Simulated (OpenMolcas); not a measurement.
Pa4+: moving the ligands

Pa4+ with 8 ligands (chloride) in square antiprismatic coordination (D4d) at 2.77 Å, a polar angle of 63.6° against the regular 57.3°. A charge of +0.5 e stands 3.2 Å behind each ligand. Ligand basis ANO-RCC-VDZP.

- Program: OpenMolcas 26.06
- Method: CASSCF
- Basis: ANO-RCC-VDZP [8s7p5d3f1g]
- Scalar Hamiltonian: DKH2, point nucleus
- Active space: 1 electron in 7 orbitals (5f)
- State averaging: 2S+1 = 2 odd, 7 roots
- Spin-orbit coupling: state interaction with AMFI integrals over the reference wave functions

Runs around this geometry, states. Energies in cm-1 above the lowest state or level, χT in cm3 K/mol.

```json
{"R (Å)": "2.73", "Ground state": "2S+1 = 2", "First state of that spin": "711.1", "First gap with spin-orbit (degeneracies)": "812.7 (2, 2)", "Width of lowest J": "1279", "χT at 300 K": "0.558"}
{"R (Å)": "2.77", "Ground state": "2S+1 = 2", "First state of that spin": "621.3", "First gap with spin-orbit (degeneracies)": "811.1 (2, 2)", "Width of lowest J": "1312", "χT at 300 K": "0.565"}
{"R (Å)": "2.88", "Ground state": "2S+1 = 2", "First state of that spin": "421.2", "First gap with spin-orbit (degeneracies)": "785.4 (2, 2)", "Width of lowest J": "1348", "χT at 300 K": "0.582"}
```

No measured value stands beside these numbers; the geometry was imposed, not optimised, and the real ion may take another.

A state without a sure symmetry label is named by its multiplicity alone.

Cost: 3 timed runs behind this (inputs of 9 atoms) took 2.8 to 4.2 min of wall time each, on one thread of Arm Neoverse V1 or Arm Neoverse V2. Launch command: `OMP_NUM_THREADS=1 MOLCAS_MEM=2457 MOLCAS_PROJECT=a pymolcas a.inp > a.log`. The hosts were shared with other jobs.
